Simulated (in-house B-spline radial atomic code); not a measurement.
Po⁴⁺. Computed with a B-spline radial atomic code. Model: all-electron spherical atom, spin shells full or empty, radial basis limit, no spin-orbit coupling, Breit or QED, empty-state partial waves extrapolated as (l+1/2)^-4, RPA, G0W0 and static COHSEX of the highest shell as one setting changes (uncorrelated shells keep exact exchange).

Without the two-electron picture change, core correlation of heavy ions comes too large.

Given: element Po; charge 4; filled core Xe; hamiltonian one-electron scalar X2C; mean-field start PBE0; highest l of empty states 9; nuclear rms radius 5.5628 fm; highest mean-field shell 6s.

Shell: 4f 7 7, 5d 5 5, 6s 1 1 (electrons up and down).

```
lowest nl shells left uncorrelated  RPA correlation energy (hartree)  G0W0 level (eV)  G0W0 minus most complete (meV)  COHSEX level (eV)  removal by RPA minus most complete (meV)
                                 0                           -7.2012          -59.409                               0            -61.464                                         0
                                 1                           -6.9475          -59.408                             0.2            -61.463                                      -0.1
                                 2                           -6.7303           -59.41                            -1.1            -61.467                                       1.3
                                 3                           -6.1032          -59.408                             0.3            -61.463                                       0.4
                                 4                           -5.9022          -59.414                            -5.2            -61.476                                         6
                                 5                           -5.2787          -59.412                            -3.3            -61.475                                         5
                                 6                            -4.241          -59.399                              10            -61.451                                      -3.8
                                 7                           -4.0535          -59.427                           -18.5            -61.515                                      22.6
                                 8                           -3.4869          -59.428                           -19.5            -61.523                                      19.5
                                 9                           -2.5276           -59.39                            18.8            -61.463                                     -30.9
                                10                           -1.1747          -59.222                             187            -61.206                                    -141.6
                                11                                 ?                ?                               ?                  ?                                         ?
                                12                                 ?                ?                               ?                  ?                                         ?
                                13                         -0.052939          -58.018                          1390.9            -59.342                                   -1627.8
```

What follows for lowest nl shells left uncorrelated = 11?

RPA correlation energy -1.0461 hartree; G0W0 level -59.271 eV; G0W0 minus most complete 137.5 meV; COHSEX level -61.304 eV; removal by RPA minus most complete -96.5 meV.

What follows for lowest nl shells left uncorrelated = 12?

RPA correlation energy -0.65893 hartree; G0W0 level -59.204 eV; G0W0 minus most complete 204.9 meV; COHSEX level -61.213 eV; removal by RPA minus most complete -194.9 meV.

Timing: 14 timed runs behind this took 3.6 to 23 s of wall time each (median 13 s), on one thread of Arm Neoverse N1. The hosts were shared with other jobs, which can slow a run.
